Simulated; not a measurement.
Program: an electronic-structure code.

Input:

```yaml
crystal:
  periodic: [false, false, false]
  atoms:
    - { symbol: W, position_ang: [0.0, 0.0, 0.0] }
    - { symbol: Cl, position_ang: [0.0, 0.0, 2.64] }
    - { symbol: O, position_ang: [1.94, 0.0, 0.0] }
    - { symbol: H, position_ang: [2.2771, -0.9519, -0.0197] }
    - { symbol: F, position_ang: [0.0, 1.85, 0.0] }
    - { symbol: F, position_ang: [-1.85, 0.0, 0.0] }
    - { symbol: F, position_ang: [0.0, -1.85, 0.0] }
    - { symbol: F, position_ang: [0.0, 0.0, -1.85] }
    - { symbol: F, position_ang: [0.0, 0.0, 4.44] }
magnetization:
  spin_polarized: true
  initial_magnetization: 1
basis:
  gaussian: { orbitals: def2-SVP }
hamiltonian:
  xc: pbe
neb:
  order_check: false
  images: 7
  f_tol: 0.05
  max_iterations: 8
  final_atoms:
    - { symbol: W, position_ang: [0.0, 0.0, 0.0] }
    - { symbol: Cl, position_ang: [0.0, 0.0, 2.64] }
    - { symbol: O, position_ang: [1.94, 0.0, 0.0] }
    - { symbol: H, position_ang: [2.2771, -0.9519, -0.0197] }
    - { symbol: F, position_ang: [0.0, 1.85, 0.0] }
    - { symbol: F, position_ang: [-1.85, 0.0, 0.0] }
    - { symbol: F, position_ang: [0.0, -1.85, 0.0] }
    - { symbol: F, position_ang: [0.0, 0.0, -1.85] }
    - { symbol: F, position_ang: [0.0, 0.0, 4.44] }
  initial_path: idpp
  optimiser: bfgs
```

Launched with:

```bash
$ dft run input.yaml --threads 4 --pin off --max-ram 5120MiB --backend cpu --events-out ev --progress --plain --runs-dir out
```

**Question.** Does this input run?

**Answer.** The input was rejected before any iteration.

```
Error: YAML parse error: error: line 36 column 14: unknown variant `bfgs`, expected one of quadratic_models, fire, lbfgs
  --> <input>:36:14
   |
34 |     - { symbol: F, position_ang: [0.0, 0.0, 4.44] }
35 |   initial_path: idpp
36 |   optimiser: bfgs
   |              ^ unknown variant `bfgs`, expected one of quadratic_models, fire, lbfgs
```

The PBE/def2-SVP path search behind this (9 atoms in its input) lasted 0.02 s of wall time on 4 threads of Intel Xeon at 2.6 GHz (Ice Lake). The host was shared, and the program was a development build.
